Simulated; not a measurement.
Input file for the program: U-wB97X-V/cc-pVTZ on CH7BO (SMILES B.CO), a point of a bond scan (R = 3.262 Å).

Input:
```yaml
crystal:
  periodic: [false, false, false]
  atoms:
    - {symbol: B, position_ang: [-1.28611988, -0.28226330, -0.59952061]}
    - {symbol: H, position_ang: [-2.42723929, -1.55058290, 2.18071205]}
    - {symbol: H, position_ang: [-1.57222308, 0.87008854, -0.78464485]}
    - {symbol: H, position_ang: [-1.36847053, -1.00157758, -1.55995354]}
    - {symbol: C, position_ang: [0.79499323, 0.50931262, 0.81305449]}
    - {symbol: O, position_ang: [0.36802072, -0.21634537, -0.36034185]}
    - {symbol: H, position_ang: [0.34598128, 0.07549343, 1.70621179]}
    - {symbol: H, position_ang: [0.43840375, 1.52556409, 0.67830031]}
    - {symbol: H, position_ang: [1.88229508, 0.49119923, 0.86493252]}
    - {symbol: H, position_ang: [0.69924440, -1.12255278, -0.33303041]}
basis:
  gaussian:
    orbitals: cc-pVTZ
hamiltonian:
  xc: {name: wB97X-V}
magnetization: {spin_polarized: true, initial_magnetization: 0}
```

Program output:

```
WARN dft: RAYON_NUM_THREADS=1 ignored (pool sized by the plan → 1); use --threads N
Functional definition: wB97X-V
integrals: 0.10 GiB planned
963 factors; their error is unknown
integrals: 0.13 GiB planned
252 factors; integrals over basis functions are off by at most 3.9e-5 eV
mean field: 1.20 GiB planned
mean field evaluation 1: about -3866.4140 eV, gradient 2.0e1 eV
mean field evaluation 2: about -3867.5624 eV, gradient 1.6e1 eV
mean field evaluation 4: about -3868.7082 eV, gradient 7.9e-1 eV
mean field evaluation 8: about -3868.7005 eV, gradient 3.0e-1 eV
mean field evaluation 16: about -3868.7008 eV, gradient 7.4e-5 eV
mean field evaluation 32: about -3869.3831 eV, gradient 3.6e-1 eV
mean field -3869.37346835 eV, -142.1968522063 hartree, gradient 1.7e-5 eV, S^2 0.832342; 3 other end points of the search recorded, 0 dependent functions left out
reference -3869.37346712 eV, -142.1968521611 hartree; 13, 13 occupied and 175, 175 virtual orbitals, 963 factors
Total energy: -3869.37346712 eV, -142.1968521611 hartree
```

Self-consistency was reached. Its determinant has ⟨S²⟩ = 0.83, a mixture of spin states.

Cost: very roughly 19 core-seconds.
